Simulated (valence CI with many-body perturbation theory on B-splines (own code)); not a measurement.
The numbers below are computed, except where a source is named.
Mt³⁸⁺: input, log and results

Method: configuration interaction combined with many-body perturbation theory (CI+MBPT): three valence electrons over a frozen Dirac-Fock core [Xe] 4f14, radial functions for each j: 9 s, 9 p, 10 d, 8 f, 5 g, 3 h, 1 i, with the one-electron correlation potential Σ1 (screened to all orders), the two-electron term Σ2, the three-electron term Σ3, Breit, model QED; selected single and double excitations, second order for the rest (own B-spline code, finite nucleus).

Command, and the settings that its task file holds:

```sh
python run_cv.py task.json out
```

```
atom Mt  Z=109  mass_number=277  rms_radius_fm=6.0196
core [Xe] 4f14
valence 5d3
avg = 1
basis = L
breit = 1
cap = 40000
capref = 1200
cscale = 1
de = 0.0
dress = 0
eps = 2e-08
h = 0.27
hh = 1
l2 = 3
lcore = 6
maxit = 60
n2 = 5
natural = 1
nlev = 60
nno = [6, 6, 7, 6, 4, 3, 1]
nroot = 26
nsp = [3, 3, 3, 2, 1, 0, 0]
pt2 = 1
qed = 1
rpa = 1
s1 = 1
s2 = 1
s3 = 1
screen = 1
tol = 2e-05
```

Q: Roughly how long does this run take on one core of Intel(R) Xeon(R) Platinum 8488C (Sapphire Rapids), and how much memory?

A: 80 s on 1 thread of Intel(R) Xeon(R) Platinum 8488C (Sapphire Rapids), on a shared host, peak memory 0.74 GiB.

Log. The first blocks belong to the next ion, which gives the ionisation energy. Fields: 2J, parity (1 odd), roots, reference size, generating configurations, candidates as configurations/state functions, variational space P, stored matrix elements, Davidson steps; e2 is the range of second-order energies in hartree. The first line gives the box (bohr), its intervals, the orbitals and the steps of their self-consistent field. Window is the range of levels sought, series limit the energy at which the first omitted orbital would enter, core excitation an estimate of the first excitation out of the core, left out the lowest levels not solved, and shifts from estimates the range by which levels moved from their first estimate, all in cm⁻¹.

```
rmax 4.8 intervals 58 orbitals 81 references ['5d3', '5d2 5f', '5d2 6s', '5d2 6p', '5d 5f2'] scf 3 t 1.8
2J=4 par=0 roots 2 ref 43 generators 2 cand 1141/1141 P 723/723 nnz 0 it 0
2J=4 par=0 roots 2 ref 43 generators 4 cand 461/461 P 937/937 nnz 0 it 0
   second order: generators 9 cand 247/247 e2 -0.00000 -0.00000
2J=0 par=0 roots 2 ref 16 generators 3 cand 345/345 P 309/309 nnz 0 it 0
2J=0 par=0 roots 2 ref 16 generators 4 cand 52/52 P 335/335 nnz 0 it 0
   second order: generators 8 cand 26/26 e2 -0.00000 -0.00000
reference levels 681, estimated 19, window 876733 1/cm; series limit 5868472, core excitation 1250369
2J=3 par=0 roots 5 ref 67 generators 6 cand 3582/8984 P 1730/4657 nnz 5.8e+06 it 4
2J=3 par=0 roots 5 ref 67 generators 11 cand 5526/13963 P 2362/6279 nnz 9.6e+06 it 5
   second order: generators 18 cand 6277/15946 e2 -0.00002 -0.00001
2J=5 par=0 roots 5 ref 81 generators 4 cand 3990/12172 P 1770/5642 nnz 8.5e+06 it 4
2J=5 par=0 roots 5 ref 81 generators 8 cand 4539/14011 P 2421/7596 nnz 1.4e+07 it 4
   second order: generators 16 cand 6783/21384 e2 -0.00002 -0.00001
2J=9 par=0 roots 3 ref 66 generators 3 cand 2084/6096 P 1548/4858 nnz 6.6e+06 it 4
2J=9 par=0 roots 3 ref 66 generators 7 cand 4394/14307 P 2089/6614 nnz 1.2e+07 it 4
   second order: generators 13 cand 6838/23580 e2 -0.00001 -0.00001
2J=1 par=0 roots 2 ref 37 generators 2 cand 1636/2599 P 1406/2317 nnz 0 it 4
2J=1 par=0 roots 2 ref 37 generators 6 cand 3752/6154 P 1961/3254 nnz 2.7e+06 it 4
   second order: generators 11 cand 6126/9785 e2 -0.00001 -0.00001
2J=7 par=0 roots 3 ref 77 generators 2 cand 2391/7102 P 1623/5256 nnz 7.5e+06 it 4
2J=7 par=0 roots 3 ref 77 generators 6 cand 4650/15486 P 2250/7313 nnz 1.4e+07 it 5
   second order: generators 11 cand 7008/24220 e2 -0.00002 -0.00001
2J=11 par=0 roots 1 ref 44 generators 1 cand 1821/4947 P 1127/3258 nnz 3.4e+06 it 4
2J=11 par=0 roots 1 ref 44 generators 2 cand 4129/12544 P 1541/4544 nnz 6e+06 it 4
   second order: generators 6 cand 6610/21368 e2 -0.00002 -0.00002
left out: unestimated 1817464, estimated none, shifts from estimates -15 to 5
operators 8.9
```

The Davidson iterations converged.

No measured spectrum was set against this ion. As an estimate, large intervals hold to a few tenths of a per cent, small ones and those within an open d or f shell to about a per cent. Only levels of the ground parity were solved; by the run's estimate the other parity begins above the list, which can be wrong where configurations are misplaced.

```
Valence energy                            : -154.127 hartree
Ionisation energy                         : 1354 eV (NIST: 1352 ± 4 eV (theoretical))
Reference configurations for the orbitals : 5d3, 5d2 5f, 5d2 6s, 5d2 6p, 5d 5f2
Radial orbitals                           : 81
Box radius                                : 4.832 bohr
Largest variational space                 : 7596
Lowest levels                             : (5d3/2^3) J=3/2 0.000, (5d3/2^2 5d5/2) J=5/2 [a] 31.548, (5d3/2^2 5d5/2) J=3/2 33.159, (5d3/2^2 5d5/2) J=9/2 34.869, (5d3/2^2 5d5/2) J=1/2 34.884, (5d3/2^2 5d5/2) J=7/2 34.914, (5d3/2^2 5d5/2) J=5/2 [b] 42.131, (5d3/2 5d5/2^2) J=7/2 [a] 65.841, (5d3/2 5d5/2^2) J=9/2 67.538, (5d3/2 5d5/2^2) J=3/2 [a] 68.690, (5d3/2 5d5/2^2) J=1/2 69.610, (5d3/2 5d5/2^2) J=5/2 [a] 69.727, (5d3/2 5d5/2^2) J=11/2 70.464, (5d3/2 5d5/2^2) J=7/2 [b] 72.865 eV
```

Levels are named by their leading jj configuration (3d3/2^4 stands for four electrons in 3d with j = 3/2), which in mixed levels can hold well under half, so a name can repeat and another be missing. Letters in brackets count levels of one name in rising energy.
